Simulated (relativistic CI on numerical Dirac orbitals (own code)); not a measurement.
# Electric-dipole transitions in No XLII

These numbers are calculated, not measured: Dirac-Coulomb-Breit CI, orbitals from a KLI potential per configuration, model QED, unscaled Slater integrals (own radial code, finite nucleus).

Configuration list (outside the closed core [Kr]): 4d10.4f14.5s, 4d10.4f14.5p, 4d10.4f14.5d, 4d10.4f13.5s2, 4d10.4f14.5f, 4d10.4f14.5g, 4d10.4f13.5s.5p, 4d10.4f13.5s.5d, 4d10.4f14.6s, 4d9.4f14.5s2, 4d10.4f14.6p, 4d10.4f13.5s.5f, 4d10.4f14.6d, 4d9.4f14.5s.5p, 4d10.4f13.5s.6s, 4d10.4f14.6f, 4d10.4f13.5s.5g. Double excitations out of closed p, d and f shells are left out; levels of such configurations are missing from the list, as are those of other unlisted configurations, and high levels can miss mixing partners.

```
λ vac (Å)                          Lower                          Upper   A (s⁻¹)        gf  Branching (%)
   11.661        4d10.4f14.5s 2S_1/2 [1]  4d10.4f13.5s.5g 2P°_3/2 [219]  1.75e+14  1.43e+01           99.5
   11.665        4d10.4f14.5s 2S_1/2 [1]  4d10.4f13.5s.5g 2P°_1/2 [218]  1.76e+14  7.20e+00           99.6
   12.102        4d10.4f14.5s 2S_1/2 [1]  4d10.4f13.5s.5g 2D°_3/2 [188]  1.39e+13  1.22e+00           95.2
   24.848      4d10.4f13.5s2 2F°_5/2 [5]       4d9.4f14.5s2 2D_3/2 [79]  6.28e+12  2.33e+00          100.0
   24.900    4d10.4f13.5s.5p 2G_7/2 [12]   4d9.4f14.5s.5p 2F°_5/2 [136]  5.48e+12  3.06e+00           88.3
   24.901    4d10.4f13.5s.5p 4G_5/2 [11]   4d9.4f14.5s.5p 4F°_3/2 [124]  5.97e+12  2.22e+00           87.0
   27.974      4d10.4f13.5s2 2F°_7/2 [4]       4d9.4f14.5s2 2D_5/2 [75]  4.51e+12  3.18e+00           95.8
   27.985     4d10.4f13.5s.5p 2D_5/2 [9]    4d9.4f14.5s.5p 2P°_3/2 [83]  4.37e+12  2.05e+00           94.5
   28.024     4d10.4f13.5s.5p 2G_7/2 [8]    4d9.4f14.5s.5p 2F°_5/2 [82]  3.95e+12  2.79e+00           86.6
   28.043     4d10.4f13.5s.5p 4D_7/2 [6]    4d9.4f14.5s.5p 4D°_5/2 [80]  4.45e+12  3.15e+00           95.7
   28.060     4d10.4f13.5s.5p 2G_9/2 [7]    4d9.4f14.5s.5p 2F°_7/2 [81]  3.98e+12  3.76e+00           88.5
   28.120   4d10.4f13.5s.5p 4G_11/2 [16]   4d9.4f14.5s.5p 4F°_9/2 [140]  6.17e+12  7.31e+00           86.9
   41.972     4d10.4f13.5s.5p 4D_7/2 [6]   4d10.4f13.5s.5d 4F°_7/2 [37]  1.52e+12  3.21e+00           65.1
   42.143     4d10.4f13.5s.5p 4D_7/2 [6]   4d10.4f13.5s.5d 2H°_9/2 [35]  1.30e+12  3.46e+00           54.1
   42.319    4d10.4f13.5s.5p 4G_5/2 [11]   4d10.4f13.5s.5d 4H°_7/2 [43]  1.76e+12  3.77e+00           73.4
   42.412     4d10.4f13.5s.5p 2G_7/2 [8]   4d10.4f13.5s.5d 2G°_7/2 [41]  1.22e+12  2.63e+00           53.2
   42.474     4d10.4f13.5s.5p 2G_9/2 [7]   4d10.4f13.5s.5d 4G°_9/2 [40]  1.03e+12  2.78e+00           44.8
   42.481     4d10.4f13.5s.5p 2G_7/2 [8]   4d10.4f13.5s.5d 4G°_9/2 [40]  1.08e+12  2.93e+00           47.3
   42.614     4d10.4f13.5s.5p 4D_7/2 [6]   4d10.4f13.5s.5d 4P°_5/2 [34]  1.38e+12  2.26e+00           65.6
   42.634     4d10.4f13.5s.5p 2D_5/2 [9]   4d10.4f13.5s.5d 2F°_5/2 [39]  1.67e+12  2.73e+00           75.3
   42.817    4d10.4f13.5s.5p 2G_7/2 [12]   4d10.4f13.5s.5d 2H°_9/2 [48]  2.17e+12  5.96e+00           96.3
   42.853     4d10.4f13.5s.5p 2G_9/2 [7]  4d10.4f13.5s.5d 4H°_11/2 [38]  2.20e+12  7.28e+00           96.8
   43.093     4d10.4f13.5s.5p 2D_5/2 [9]   4d10.4f13.5s.5d 2P°_3/2 [36]  1.98e+12  2.20e+00           96.1
   43.139     4d10.4f13.5s.5p 2G_7/2 [8]   4d10.4f13.5s.5d 2H°_9/2 [35]  7.44e+11  2.08e+00           31.0
   43.273       4d10.4f14.5p 2P°_1/2 [2]       4d10.4f14.5d 2D_3/2 [10]  2.19e+12  2.46e+00           97.4
   50.376      4d10.4f13.5s2 2F°_7/2 [4]    4d10.4f13.5s.5p 2F_7/2 [23]  1.94e+12  5.89e+00           99.9
   50.404      4d10.4f13.5s2 2F°_5/2 [5]    4d10.4f13.5s.5p 2F_5/2 [31]  1.94e+12  4.43e+00           99.7
   50.855      4d10.4f13.5s2 2F°_5/2 [5]    4d10.4f13.5s.5p 2G_7/2 [30]  1.84e+12  5.70e+00           99.9
   50.930      4d10.4f13.5s2 2F°_7/2 [4]    4d10.4f13.5s.5p 2G_9/2 [22]  1.83e+12  7.11e+00          100.0
   51.089      4d10.4f13.5s2 2F°_7/2 [4]    4d10.4f13.5s.5p 2D_5/2 [21]  1.70e+12  3.98e+00           99.9
   51.187      4d10.4f13.5s2 2F°_5/2 [5]    4d10.4f13.5s.5p 2D_3/2 [29]  1.72e+12  2.70e+00          100.0
   52.039        4d10.4f14.5s 2S_1/2 [1]       4d10.4f14.5p 2P°_3/2 [3]  1.17e+12  1.89e+00          100.0
   63.009   4d10.4f13.5s.5d 2H°_9/2 [35]   4d10.4f13.5s.5f 2I_11/2 [87]  9.85e+11  7.04e+00           89.7
   63.399   4d10.4f13.5s.5d 2H°_9/2 [48]  4d10.4f13.5s.5f 4I_11/2 [115]  9.66e+11  6.98e+00           90.5
   63.401       4d10.4f14.5d 2D_3/2 [10]      4d10.4f14.5f 2F°_5/2 [32]  1.03e+12  3.72e+00           94.3
   63.467  4d10.4f13.5s.5d 4H°_11/2 [38]   4d10.4f13.5s.5f 4I_13/2 [88]  1.00e+12  8.46e+00           93.7
   70.019  4d10.4f13.5s.5d 4H°_13/2 [49]   4d10.4f13.5s.5f 4I_15/2 [96]  8.41e+11  9.89e+00           99.9
   70.572       4d10.4f14.5d 2D_5/2 [15]      4d10.4f14.5f 2F°_7/2 [33]  8.34e+11  4.98e+00           99.7
   72.599    4d10.4f13.5s.5p 4F_7/2 [28]   4d10.4f13.5s.5d 4G°_9/2 [68]  5.56e+11  4.39e+00           82.8
   72.627    4d10.4f13.5s.5p 4F_9/2 [20]  4d10.4f13.5s.5d 4G°_11/2 [54]  5.38e+11  5.11e+00           79.6
   72.719   4d10.4f13.5s.5p 4G_11/2 [16]  4d10.4f13.5s.5d 4H°_13/2 [49]  6.67e+11  7.41e+00          100.0
   72.739    4d10.4f13.5s.5p 2G_9/2 [26]  4d10.4f13.5s.5d 2H°_11/2 [65]  6.64e+11  6.32e+00           99.6
   74.916       4d10.4f14.5p 2P°_3/2 [3]       4d10.4f14.5d 2D_5/2 [15]  6.17e+11  3.11e+00           99.9
   76.297    4d10.4f13.5s.5p 2G_9/2 [22]  4d10.4f13.5s.5d 2H°_11/2 [58]  5.19e+11  5.43e+00           86.2
   78.659      4d10.4f14.5f 2F°_7/2 [33]       4d10.4f14.5g 2G_9/2 [77]  5.58e+11  5.18e+00           99.8
```

Terms are leading LS components. Brackets give the number of a level in order of energy, since labels repeat. The list gives strong lines, with weight on those to low levels, without lines whose two gauges differ by over a factor of 2.5. Levels whose partners in the same complex of configurations lie outside the list can be far off, and so can their lines. Rates are taken at the computed energies, electric ones in the length gauge.

At this charge energies of transitions that change n are usually good to better than 1 %, and those within a shell (Δn = 0) to a few per cent.

LS names give the leading component of a level, which can be under half, so a name can repeat, a term be missing and a line seem to break the LS rules.

The calculation behind this needed 1.3 s of wall time on one thread of Arm Neoverse V1. The host was shared with other jobs.
